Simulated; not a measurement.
Results of a calculation; reference values are marked as such.
Valence configurations of Hs I (all share [Rn]). Level of theory: Dirac Kohn-Sham, PBE, spin-unpolarised, spherical densities, point nucleus; open shells are shared between the two j in proportion to 2j + 1 (a radial shooting solver on a logarithmic mesh with Libxc functionals). Energies are relative to 5f14 6d6 7s2; eigenvalues in eV.

| valence | E (eV) | e(5f5/2) | e(5f7/2) | e(6d3/2) | e(6d5/2) | e(7p1/2) |
|---|---|---|---|---|---|---|
| 5f14 6d6 7s2 | 0.000 | -44.729 | -40.245 | -6.365 | -4.453 | - |
| 5f13.5 6d6.5 7s2 | 19.080 | -47.611 | -43.060 | -6.854 | -4.827 | - |
| 5f13 6d6 7s2 7p1 | 44.918 | -54.304 | -49.682 | -10.300 | -7.986 | -3.962 |
| 5f14 6d6 7s1 7p1 | 6.692 | -46.793 | -42.309 | -8.219 | -6.230 | -3.613 |
| 5f14 6d6 7s1.5 7p0.5 | 3.277 | -45.804 | -41.320 | -7.340 | -5.388 | -3.069 |
| 5f14 6d7 7s1 | 2.749 | -43.416 | -38.935 | -5.599 | -3.779 | - |
| 5f14 6d4 7s2 7p2 | 10.781 | -51.926 | -47.433 | -11.748 | -9.495 | -5.144 |
| 5f13 6d7 7s2 | 39.375 | -50.505 | -45.887 | -7.343 | -5.201 | - |
| 5f14 6d5 7s2 7p1 | 4.600 | -48.332 | -43.845 | -9.126 | -7.041 | -3.876 |
| 5f12 6d8 7s2 | 83.634 | -56.333 | -51.580 | -8.320 | -5.952 | - |

NIST lists [Rn] 5f14 6d6 7s2 as the ground configuration; this level of theory agrees among the configurations tried. The energies are those of spherical spin-averaged densities, not of single terms.

Cost: 10 timed runs behind this took 0.15 to 0.18 s of wall time each (median 0.16 s), on one thread (processor not recorded).
